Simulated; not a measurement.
CH3Cl3OSn (`C[O][Sn]([Cl])([Cl])[Cl]`). The species carries charge 0 and has multiplicity 1. Sn takes the def2 core potential.

Cartesian coordinates in Å:
```
C -0.667 -1.369 -0.243
O 0.488 -0.776 0.326
Sn 0.708 1.141 0.284
Cl 0.740 1.883 -1.891
Cl 2.681 1.617 1.327
Cl -1.048 2.154 1.366
H -0.575 -2.447 -0.096
H -0.742 -1.172 -1.318
H -1.586 -1.030 0.246
```

List the harmonic frequencies (cm⁻¹, unscaled) at PBE0-D4/def2-TZVP. (An estimate is asked.)

The program gave: 37, 84, 99, 108, 110, 123, 179, 250, 370, 395, 407, 590, 1089, 1176, 1189, 1473, 1491, 1496, 3018, 3085, 3120.

Is this a minimum?

Yes, all 21 modes are real.

Give the ideal-gas thermochemistry at 298.15 K and 1 bar (rigid rotor, harmonic oscillator; point group Cs, symmetry number 1).

Zero-point energy 119.0 kJ/mol; H(298) − E = 146.7 kJ/mol; entropy 429.6 J/(mol·K), of which translation 178.0, rotation 126.0, vibration 125.6; G(298) − E = 18.6 kJ/mol. Modes under 100 cm⁻¹ are hindered rotations or soft bends, so the harmonic entropy is rough.

Rotational constants (cm⁻¹)?

0.0374, 0.03332, 0.03063.

Wall times of runs on this molecule (9 atoms): PBE0-D4/def2-TZVP relaxation, 51 s; PBE0-D4/def2-TZVP vibrational analysis, 4.7 min. They ran on 4 threads of Arm Neoverse V1. The hosts were shared, so the times are rough. The program was a development build.
